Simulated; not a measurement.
Polarisability of the terbium ion Tb3+, [Xe] 4f8, at imaginary frequency. All-electron calculation, scalar-relativistic Kohn-Sham, LDA (Slater exchange, VWN5 correlation), spin-polarised, spherical densities, finite nucleus; open shells are filled with parallel spins first (spin-orbit coupling, left out, can overturn this in heavy ions); Fermi nuclear charge, rms radius 5.06 fm. Program: a radial shooting solver on a logarithmic mesh with Libxc functionals. Response by self-consistent Sternheimer equations with the Hartree and adiabatic LDA kernel, the relativistic mass of each level held fixed and spin-orbit coupling left out.

w (hartree),alpha1(iw) (bohr^3)
0.00266,5.605
0.0143,5.604
0.0360,5.596
0.0697,5.571
0.118,5.511
0.186,5.389
0.280,5.176
0.413,4.836
0.605,4.328
0.892,3.604
1.35,2.677
2.12,1.699
3.59,0.8902
6.94,0.3595
17.5,0.08637

Static values: alpha1 = 5.605 bohr^3 (0.8306 angstrom^3; uncoupled 10.72). C6 = 30.62, triple-dipole C9 = 118.7 atomic units. One-pole (London) frequency 4 C6 / (3 alpha1^2) = 1.299 hartree, against 1.168 for minus the highest occupied eigenvalue.

The run behind this took 1.1 s of wall time on one thread (processor not recorded).
